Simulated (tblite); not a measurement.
C6H8N (doublet state).
Structure used (GFN2-xTB), in Å, numbered top down from 1:
```
atom  x, y, z in Å
C1     2.9449   -0.0334    0.6840
C2     1.5484    0.1210    0.3491
C3     0.3971    0.2486    0.0321
C4    -1.0055    0.3974   -0.2771
C5    -1.6404   -0.9141   -0.7358
C6    -1.7155    0.8763    1.0113
N7    -2.2868    1.9393    1.1392
H8     3.1165    0.2950    1.7090
H9     3.5578    0.5686    0.0141
H10    3.2387   -1.0789    0.5938
H11   -1.1390    1.1753   -1.0356
H12   -1.4903   -1.6961    0.0066
H13   -1.1846   -1.2335   -1.6713
H14   -2.7081   -0.7789   -0.8963
H15   -1.6375    0.1215    1.8034
```

Structure optimised with GFN2-xTB, isolated species. This method treats the open shell by occupation alone, without spin polarisation.

Take the most abundant isotopes and a rigid rotor. The values belong to one conformer with, in the numbering `[CH3:1][C:2]#[C:3][C@@H:4]([CH3:5])[CH:6]=[N:7]`, C3–C4–C6–N7 117°.

Give the principal moments of inertia and the rotational constants in MHz.

Ia = 108.26, Ib = 352.50, Ic = 435.70 u·Å²; 505379 MHz·u·Å²/I gives A = 4668, B = 1434, C = 1160 MHz.

Classify the top.

An asymmetric top. Ray's parameter κ = (2B − A − C)/(A − C) = -0.844; −1 is the prolate and +1 the oblate limit.

Is it planar, by Δ = Ic − Ia − Ib?

Not planar: Δ = Ic − Ia − Ib = -25.06 u·Å². For a rigid frame Δ = −2 Σ m c², so Σ m c² = 12.53 u·Å² lies off the ab plane: 7.55 from hydrogen and 4.98 from heavier atoms. The atom farthest from that plane is 1.46 Å away.

Give the other two planar moments, Paa and Pbb, and the rms extents of the mass along the axes.

Paa = Σ m a² = (Ib + Ic − Ia)/2 = 339.97 and Pbb = Σ m b² = (Ia + Ic − Ib)/2 = 95.73 u·Å². With the mass M = 94.07 u, the rms extents √(P/M) along a, b and c are 1.90, 1.01, 0.36 Å.

Estimate the classical rotational partition function at 10 K, 25 K and 50 K.

Point group C1, symmetry number σ = 1; q = (√π/σ)·√((kT/h)³/(ABC)), k/h = 20836.6 MHz/K: 1910 at 10 K, 7560 at 25 K, 21400 at 50 K.

For this open shell read J as N, the rotation without spin; fine and hyperfine splittings come on top. Its lowest GFN2-xTB frequency is 16i cm⁻¹, too small to tell a flat minimum from a shallow saddle. No vibrational averaging or centrifugal distortion is included, and the geometry carries the error of its method.

The numbers are calculated, not measured.

Wall times with 15 atoms in the input: GFN2-xTB geometry optimisation, 0.25 s; GFN2-xTB harmonic vibrations run, 0.29 s. They ran on one thread of Arm Neoverse V2. The times give a sense of scale, and aren't a controlled comparison. The hosts were shared, so the times are rough.
